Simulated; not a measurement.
Reaction (redistribution): `NBO[SiH2]F` + `C=C[SiH2][SiH2]F` → `C=C[SiH2]BN` + `F[SiH2]O[SiH2]F`

Computed with an electronic-structure code on PBE0-D4/def2-TZVP structures; ΔE is electronic, products minus reactants. CCSD(T)/CBS is the MP2 limit (def2-TZVPP, def2-QZVPP) plus CCSD(T) − MP2 in def2-TZVPP, frozen cores. DFT in def2-TZVPP. B3LYP here is the variant with VWN-RPA as its local correlation; programs differ in this. Each species was taken in one conformer, which may not be the lowest.

```json
{"level": "B3LYP-D4", "ΔE (kJ/mol)": "5.3"}
{"level": "ωB97X-V", "ΔE (kJ/mol)": "4.1"}
```

Question: What does CCSD(T)/CBS give? (An estimate is asked.)

Answer: The calculation gave: -1.3 kJ/mol. The listed levels differ from it by 6.6, 5.4 kJ/mol.

Largest T1 diagnostic among the species: 0.013.

From PBE to PBE0 (25 % exact exchange), in def2-TZVPP and without D4, ΔE moves by −3.5 kJ/mol.

CCSD(T)/CBS has its own doubt, a few kJ/mol and more with outer-core shells, so smaller differences from it don't rank the levels.

Wall times of runs on species here (9 to 13 atoms): PBE0-D4/def2-TZVPP single point (4 runs), 2.4 to 4.1 s each; PBE0-D4/def2-TZVP vibrational analysis (2 runs), 2.6 to 3.4 min each. They ran on 4 threads of Arm Neoverse V1 or Arm Neoverse V2 (where recorded). Some hosts were shared with other jobs. The program was a development build.
